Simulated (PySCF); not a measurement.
Level of theory: B3LYP-D3(BJ)/def2-TZVP // BP86-D3(BJ)/def2-SVP run with PySCF 2.14.0. Gas-phase values, no solvent. One relaxed conformer stands for a flexible species; it need not be the lowest. B3LYP has the VWN-RPA correlation part, as in Gaussian. 

Reference species: [Zr(OCH3)4] (neutral, multiplicity 1).

```
Quantity                                  Value
-------------------------------------  --------
charge on the central atom (Mulliken)    1.74 e
HOMO                                   -7.29 eV
```

Changed species: [Ti(OCH3)4] (M = Ti; the reference has M = Zr).

Q: What does the change do to the charge on the central atom (Mulliken) and HOMO?

A: the charge on the central atom (Mulliken) decreases by 0.18 e, to 1.56 e; the HOMO decreases by 0.15 eV, to -7.44 eV.
